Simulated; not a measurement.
`C[O][Mo]([CH3])(=[O])=[S]`, relaxed with RKS PBE-D4/def2-SVP in the Gaussian-basis code of the program from a rough embedded geometry. The force threshold is 0.03 eV/Å; the program also tests the step.

Total charge 0; spin multiplicity 1. Mo: def2 effective core potential.

Start:

```xyz
12

C     0.711   -1.718    0.226
O     1.492   -0.852   -0.563
Mo    0.688    1.010   -0.278
C    -1.532    0.881   -0.170
O     1.062    2.038   -1.755
S     1.488    1.883    1.370
H    -0.252   -1.861   -0.204
H     0.633   -1.188    1.226
H     1.316   -2.674    0.366
H    -1.941    1.864   -0.141
H    -1.747    0.368    0.875
H    -1.919    0.248   -0.952
```

| step | energy (eV) | largest force (eV/Å) | largest move (Å) |
| --- | --- | --- | --- |
| 1 | -18940.3958 | 7.343 | 0.000 |
| 2 | -18941.5659 | 2.169 | 0.199 |
| 3 | -18941.7902 | 0.785 | 0.154 |
| 4 | -18941.8785 | 0.773 | 0.194 |
| 5 | -18941.9337 | 0.763 | 0.099 |
| 6 | -18941.9907 | 0.760 | 0.190 |
| 7 | -18942.0341 | 0.679 | 0.200 |
| 8 | -18942.0584 | 0.198 | 0.163 |
| 9 | -18942.0663 | 0.339 | 0.129 |
| 10 | -18942.0754 | 0.148 | 0.043 |
| 11 | -18942.0804 | 0.121 | 0.076 |
| 12 | -18942.0832 | 0.094 | 0.053 |
| 13 | -18942.0848 | 0.089 | 0.072 |
| 14 | -18942.0854 | 0.054 | 0.021 |
| 15 | -18942.0861 | 0.035 | 0.047 |
| 16 | -18942.0863 | 0.028 | 0.031 |

End:

```xyz
12

C     1.095   -2.066    0.385
O     0.492   -0.961   -0.253
Mo    0.348    0.886   -0.255
C    -1.692    1.403   -0.346
O     1.055    1.617   -1.613
S     1.100    1.764    1.545
H     0.370   -2.908    0.400
H     1.382   -1.815    1.429
H     1.997   -2.387   -0.180
H    -1.816    2.504   -0.372
H    -2.222    0.994    0.538
H    -2.110    0.969   -1.279
```

It took 30 s on 4 threads of an Arm Neoverse V2 on a shared host, with 0.2 GiB of host memory at the peak.
